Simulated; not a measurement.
Minus the highest occupied eigenvalue as an estimate of the ionisation energy, Sc to Sc19+. The LB94 potential has the -1/r tail that LDA and GGA lack but no energy functional. All-electron calculation, scalar-relativistic Kohn-Sham, LB94 model potential, spin-polarised, spherical densities, finite nucleus; open shells are filled with parallel spins first; Fermi nuclear charge, rms radius 3.5459 fm. Program: a radial shooting solver on a logarithmic mesh with Libxc functionals.

| species | configuration | HOMO | -e(HOMO) (eV) | <r> (bohr) | IE, NIST (eV) | kind |
|---|---|---|---|---|---|---|
| Sc | [Ar] 3d1 4s2 | 4s down | 6.868 | 3.56 | 6.561 | exp. |
| Sc+ | [Ar] 3d1 4s1 | 4s up | 13.938 | 3.18 | 12.800 | exp. |
| Sc2+ | [Ar] 3d1 | 3d up | 25.668 | 1.50 | 24.757 | exp. |
| Sc3+ | [Ar] | 3p | 72.729 | 1.13 | 73.489 | exp. |
| Sc4+ | [Ne] 3s2 3p5 | 3p down | 91.465 | 1.09 | 91.95 | semi-emp. |
| Sc5+ | [Ne] 3s2 3p4 | 3p down | 111.26 | 1.05 | 110.68 | semi-emp. |
| Sc6+ | [Ne] 3s2 3p3 | 3p up | 134.99 | 1.02 | 138.0 | semi-emp. |
| Sc7+ | [Ne] 3s2 3p2 | 3p up | 156.95 | 0.992 | 158.1 | semi-emp. |
| Sc8+ | [Ne] 3s2 3p1 | 3p up | 179.81 | 0.961 | 180.0 | exp. |
| Sc9+ | [Ne] 3s2 | 3s | 226.78 | 0.921 | 225.18 | semi-emp. |
| Sc10+ | [Ne] 3s1 | 3s up | 252.67 | 0.902 | 249.80 | semi-emp. |
| Sc11+ | [Ne] | 2p | 677.97 | 0.302 | 687.4 | exp. |
| Sc12+ | [He] 2s2 2p5 | 2p down | 749.66 | 0.294 | 758 | semi-emp. |
| Sc13+ | [He] 2s2 2p4 | 2p down | 822.91 | 0.287 | 833 | semi-emp. |
| Sc14+ | [He] 2s2 2p3 | 2p up | 917.79 | 0.279 | 927 | semi-emp. |
| Sc15+ | [He] 2s2 2p2 | 2p up | 998.40 | 0.273 | 1008.6 | semi-emp. |
| Sc16+ | [He] 2s2 2p1 | 2p up | 1080.4 | 0.267 | 1093.5 | semi-emp. |
| Sc17+ | [He] 2s2 | 2s | 1205.4 | 0.306 | 1213.1 | semi-emp. |
| Sc18+ | [He] 2s1 | 2s up | 1284.9 | 0.302 | 1288.0 | theory |
| Sc19+ | [He] | 1s | 5634.7 | 0.0723 | 5674.9 | theory |

Reference values: NIST Atomic Spectra Database (exp. = measured, semi-emp. = semi-empirical, theory = theoretical value adopted there). Open shells are spherical and high-spin; term and fine-structure splittings are not resolved.

Cost: 20 timed runs behind this took 0.03 to 2.7 s of wall time each (median 0.08 s), on one thread (processor not recorded).
